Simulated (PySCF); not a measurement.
Isomers C7H9FOSi:

A. `CO[Si@H](F)c1ccccc1`
B. `F[SiH2]O[C@H]1C(=C)[C@H]1C#CC`
C. SMILES FCc1cccc(O[SiH3])c1

Spectrum 1. ¹H NMR (300 MHz, computed): δ 6.27 (m, 1H), 6.12 (m, 1H), 5.10 (m, 1H), 4.82 (m, 1H), 4.33 (m, 1H), 2.23 (m, 1H), 1.93 (s, 3H). ¹³C{¹H} NMR (computed): δ 142.8 (C), 116.2 (CH2), 86.1 (C), 82.9 (C), 56.8 (CH), 17.7 (CH), 4.8 (CH3).

Spectrum 2. ¹H NMR (300 MHz, computed): δ 7.89 (m, 2H), 7.73 (m, 1H), 7.67 (m, 2H), 5.34 (m, 1H), 4.17 (s, 3H). ¹³C{¹H} NMR (computed): δ 139.8 (CH), 137.4 (C), 136.8 (CH), 133.0 (CH), 53.2 (CH3).

Spectrum 3. ¹H NMR (300 MHz, computed): δ 7.60 (m, 1H), 7.18 (d, 1H), 7.05 (m, 1H), 6.82 (m, 1H), 5.94 (m, 2H), 5.17 (s, 3H). ¹³C{¹H} NMR (computed): δ 163.2 (C), 146.2 (C), 135.4 (CH), 123.8 (CH), 119.4 (CH), 113.6 (CH), 86.6 (CH2).

PySCF calculation with GFN2-xTB structure and shieldings: GIAO PBE0/pcSseg-1; one averaged value for each set of equivalent atoms, no relativistic terms, gas phase, one conformer.

Chemical shifts δ = σref − σ; TMS for ¹H (σref 31.72) and ¹³C (σref 186.93), all at this level. Splittings of carbon signals by F and P are missing where no couplings were computed. Where no couplings were computed, multiplicities follow the n + 1 count of equivalent neighbours, and m marks all less simple cases (inequivalent or close neighbours, rings, F or P nearby). Shifts are as computed. Against solution values, carbons near 30 ppm lie about +3 ppm off and those near 130 ppm about +5 ppm. Of 1309 compounds with measured shifts, 239 miss one by over three times the rms of a fit or turn the order of signals round; such compounds aren't used in these exercises.

**Question.** Which spectrum belongs to which compound?

**Answer.** 1–B, 2–A, 3–C.

- Spectrum 1 (B): 7 ¹³C signals; δC 142.8 is a fully substituted alkene carbon; δC 116.2 is a terminal =CH2 carbon.
- Spectrum 2 (A): 5 ¹³C signals; δC 139.8 is an aromatic CH; δC 136.8 is an aromatic CH.
- Spectrum 3 (C): 7 ¹³C signals; δC 163.2 is an aromatic carbon bearing oxygen; δC 135.4 is an aromatic CH.

Timing: 3 timed runs behind this (PBE0/pcSseg-1 NMR shielding; inputs of 19 atoms) took 43 to 98 s of wall time each, on one thread of Arm Neoverse N1 or Arm Neoverse V1. The hosts were shared with other jobs, which can slow a run.
